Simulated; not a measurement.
Dy, 66 electrons, occupied as [Kr] 4d10 4f10 5s2 5p5.75 6s2 7s0.25 (fractional occupations, a model configuration).

All-electron calculation, Dirac Kohn-Sham, PBE, spin-unpolarised, spherical densities, finite nucleus; open shells fill j = l - 1/2 first; Fermi nuclear charge, rms radius 5.2218 fm. Program: a radial shooting solver on a logarithmic mesh with Libxc functionals.

Energy parts (Ry):
| part | energy |
|---|---|
| total | -24333.9455 |
| kinetic | 26687.9354 |
| electron-nucleus | -59990.7714 |
| Hartree | 9497.6200 |
| exchange-correlation | -528.7294 |

Orbitals (lengths in bohr, moments of r in powers of bohr):
orbital  occ.  eigenvalue (Ry)      <r^2>       <r^4>    <1/r>
1s1/2       2        -3938.975  0.0006095   9.919e-07    74.55
2s1/2       2        -655.7066   0.009461   0.0001553    17.86
2p1/2       2        -623.6743   0.006846  0.00009556    17.84
2p3/2       4        -564.8599   0.008072   0.0001279    15.62
3s1/2       2        -146.0451    0.06276    0.005959    6.525
3p1/2       2        -132.0595    0.05827    0.005381    6.441
3p3/2       4        -119.8454    0.06522    0.006689    5.876
3d3/2       4        -95.79106    0.05170    0.004769    5.758
3d5/2       6        -93.12384    0.05364    0.005101    5.619
4s1/2       2        -28.99531     0.3173      0.1467    2.726
4p1/2       2        -23.47693     0.3327      0.1659    2.618
4p3/2       4        -20.74924     0.3712      0.2067    2.425
4d3/2       4        -11.66033     0.4235      0.2935    2.203
4d5/2       6        -11.16661     0.4388      0.3154    2.155
5s1/2       2         -3.73572      1.904       5.427    1.025
5p1/2       2         -2.24941      2.451       9.488   0.8985
5p3/2    3.75         -1.90222      2.821       12.68   0.8294
4f5/2       6         -0.40493      1.028       3.861    1.568
6s1/2       2         -0.34379      17.54       487.1   0.3196
4f7/2       4         -0.34041      1.090       4.593    1.542
6p1/2       0         -0.14419      32.69        1873   0.2366
6p3/2       0         -0.12465      38.24        2594   0.2195
7s1/2    0.25         -0.04631      178.0       46840  0.09712

The highest occupied level is 7s1/2 at -0.630 eV. The configuration is held as typed, so some empty levels lie below it. The electron density at the nucleus is 7.403e+05 e/bohr^3.

Time and hardware: the calculation behind this needed 0.26 s on one thread (processor not recorded).
